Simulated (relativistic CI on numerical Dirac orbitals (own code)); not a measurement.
**Slater and spin-orbit integrals, Hs81+**

Method of calculation: Dirac-Coulomb-Breit CI, KLI orbitals optimised for each configuration, QED by a radiative potential, unscaled Slater integrals (own radial code, finite nucleus).

Slater integrals F^k, G^k are unscaled and averaged over j, outside the closed core [Ne]; ζ comes from projecting the Hamiltonian with its Breit term on Σ l·s of the shell.

- 3s²3p⁶3d⁹: ζ(3d) = 1.2956e+06 cm⁻¹; <r>(3d) = 0.1087, <r^2>(3d) = 0.01372 (bohr units).
- 3s²3p⁵3d¹⁰: ζ(3p) = 1.1966e+07 cm⁻¹; <r>(3p) = 0.1169, <r^2>(3p) = 0.01606 (bohr units).
- 3s²3p⁶3d⁸4s: F^2(3d,3d) = 938990, F^4(3d,3d) = 605780, ζ(3d) = 1.3071e+06, G^2(3d,4s) = 115740 cm⁻¹; <r>(3d) = 0.1083, <r^2>(3d) = 0.01362, <r>(4s) = 0.2187, <r^2>(4s) = 0.05418 (bohr units).

**Question.** Give the Racah parameters of the d shell in 3s²3p⁶3d⁸4s.

**Answer.** B = F²/49 − 5F⁴/441 = 12295 cm⁻¹ and C = 35F⁴/441 = 48078 cm⁻¹.

Averages of the first 10 configurations, taken without configuration mixing, which lowers the lowest level and can move excited configurations by several eV; other configurations of the list can lie among them:

```json
{"Configuration": "3s²3p⁶3d⁹", "Parity": "even", "States": "10", "Average energy above the lowest level (eV)": "161.8"}
{"Configuration": "3s²3p⁵3d¹⁰", "Parity": "odd", "States": "6", "Average energy above the lowest level (eV)": "1790.2"}
{"Configuration": "3s3p⁶3d¹⁰", "Parity": "even", "States": "2", "Average energy above the lowest level (eV)": "3724.3"}
{"Configuration": "3s²3p⁶3d⁸4s", "Parity": "even", "States": "90", "Average energy above the lowest level (eV)": "4119.7"}
{"Configuration": "3s²3p⁶3d⁸4p", "Parity": "odd", "States": "270", "Average energy above the lowest level (eV)": "4853.5"}
{"Configuration": "3s²3p⁶3d⁸4d", "Parity": "even", "States": "450", "Average energy above the lowest level (eV)": "5474.5"}
{"Configuration": "3s²3p⁴3d¹⁰4s", "Parity": "even", "States": "30", "Average energy above the lowest level (eV)": "7363.9"}
{"Configuration": "3s²3p⁵3d⁹4s", "Parity": "odd", "States": "120", "Average energy above the lowest level (eV)": "5735.1"}
{"Configuration": "3s²3p⁶3d⁸4f", "Parity": "odd", "States": "630", "Average energy above the lowest level (eV)": "5819.9"}
{"Configuration": "3s²3p⁶3d⁷4s²", "Parity": "even", "States": "120", "Average energy above the lowest level (eV)": "8133.9"}
```

Run time: the calculation behind this took 2.2 s (wall time) on one thread (processor not recorded).
